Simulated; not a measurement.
All-electron atom: No73+ in [Ar] 3d10 4s1. Calculated with a radial shooting solver on a logarithmic mesh with Libxc functionals: scalar-relativistic Kohn-Sham, PBEsol, spin-polarised, spherical densities, finite nucleus; open shells are filled with parallel spins first (spin-orbit coupling, left out, can overturn this in heavy ions); Fermi nuclear charge, rms radius 5.9 fm (estimated from 0.836 A^(1/3) + 0.57 fm).

Unscreened Slater integrals over Kohn-Sham orbitals (eV). They are taken over the spin-up orbitals.

| integral | value |
|---|---|
| F0(4s,4s) | 100.26 |
| F0(4s,3d) | 124.31 |
| G2(4s,3d) | 12.938 |
| F0(4s,3p) | 122.19 |
| G1(4s,3p) | 13.236 |
| F0(4s,3s) | 123.27 |
| G0(4s,3s) | 10.053 |
| F0(3d,3d) | 209.20 |
| F2(3d,3d) | 107.55 |
| F4(3d,3d) | 69.437 |
| F0(3d,3p) | 196.33 |
| F2(3d,3p) | 94.354 |
| G1(3d,3p) | 102.52 |
| G3(3d,3p) | 68.110 |
| F0(3d,3s) | 201.32 |
| G2(3d,3s) | 86.661 |
| F0(3p,3p) | 189.21 |
| F2(3p,3p) | 93.963 |
| F0(3p,3s) | 192.96 |
| G1(3p,3s) | 125.67 |
| F0(3s,3s) | 197.41 |

Timing: the run behind this took 0.16 s of wall time on one thread (processor not recorded).
